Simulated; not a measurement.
Ionisation of neutral thorium, [Rn] 6d2 7s2, to [Rn] 6d1 7s2 as the strength of local exchange is varied. All-electron calculation, scalar-relativistic Kohn-Sham, Slater X-alpha exchange (alpha = 2/3 is LDA exchange), no correlation, spin-polarised, spherical densities, finite nucleus; open shells are filled with parallel spins first (spin-orbit coupling, left out, can overturn this in heavy ions); Fermi nuclear charge, rms radius 5.7848 fm. Program: a radial shooting solver on a logarithmic mesh with Libxc functionals.

alpha	E(Th) (hartree)	exchange (hartree)	IE (eV)	-e of the level emptied (eV)	<r> of it (bohr)
0.578	-26353.0671	-372.4320	4.957	2.098 (6d)	3.309
0.605	-26370.6017	-390.0881	5.179	2.285 (6d)	3.266
0.667	-26410.9105	-430.7189	5.704	2.735 (6d)	3.175
0.876	-26547.2426	-568.5779	7.633	4.438 (6d)	2.924
0.9	-26562.9426	-584.4968	7.870	4.651 (6d)	2.900
0.938	-26587.8197	-609.7388	8.251	4.996 (6d)	2.862
0.972	-26610.0977	-632.3624	8.598	5.312 (6d)	2.830

NIST Atomic Spectra Database: 6.307 eV (measured). The Delta-SCF value meets it near alpha = 0.73. Open shells are spherical and high-spin; term and fine-structure splittings are not resolved. Spin-orbit splitting is averaged out at the scalar-relativistic level.

Time and hardware: 14 timed runs behind this needed 0.45 to 0.63 s of wall time each (median 0.55 s), on one thread (processor not recorded).
